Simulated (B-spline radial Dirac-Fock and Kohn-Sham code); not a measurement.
## Elastic scattering of 2.51 keV electrons by neutral mendelevium

These are calculated numbers from a radial B-spline solver; the model is relativistic (Dirac) partial waves in the static field of the Dirac-Fock atom with Furness-McCarthy exchange, without polarisation or absorption potentials.

Input file task.json (cfg lists n, l and occupation; rrms is the nuclear radius in fm):

```json
{"items": [{
  "Z": 101,
  "q": 0,
  "cfg": [[1, 0, 2], [2, 0, 2], [2, 1, 6], [3, 0, 2], [3, 1, 6], [3, 2, 10], [4, 0, 2], [4, 1, 6], [4, 2, 10], [4, 3, 14], [5, 0, 2], [5, 1, 6], [5, 2, 10], [5, 3, 13], [6, 0, 2], [6, 1, 6], [7, 0, 2]],
  "A": 258,
  "rrms": 5.8921,
  "do": "elastic",
  "energies": [[2510.0, 0]],
  "theta": [0, 10, 20, 30, 40, 50, 60, 70, 80, 90, 100, 110, 120, 130, 140, 150, 160, 170, 180]
}]}
```

Run with: `python xray2_run.py task.json out`

| θ (°) | dσ/dΩ (a₀²/sr) | Sherman function |
| --- | --- | --- |
| 0 | 333 | 0.000 |
| 10 | 10.9 | -0.002 |
| 20 | 1.56 | 0.016 |
| 30 | 0.562 | 0.014 |
| 40 | 0.254 | -0.069 |
| 50 | 0.151 | -0.083 |
| 60 | 0.114 | 0.079 |
| 70 | 0.0816 | 0.230 |
| 80 | 0.0423 | 0.204 |
| 90 | 0.0230 | -0.351 |
| 100 | 0.0449 | -0.326 |
| 110 | 0.0843 | -0.079 |
| 120 | 0.0876 | 0.070 |
| 130 | 0.0387 | 0.263 |
| 140 | 0.00169 | -0.024 |
| 150 | 0.0743 | -0.230 |
| 160 | 0.281 | -0.096 |
| 170 | 0.516 | -0.039 |
| 180 | 0.621 | 0.000 |

The total elastic cross section is 7.71 a₀², the first transport cross section 1.22 a₀² and the second, weighted with (3/2) sin²θ, 1.23 a₀². The mean deflection is ⟨1 − cos θ⟩ = 0.158, and 6.7 % of the collisions scatter beyond 90°.

On this grid of angles the cross section has minima near 90°, 140°.

Phase shifts modulo π (rad) for κ = −1 to −5: 1.402, -0.859, 0.381, -1.371, 0.332.
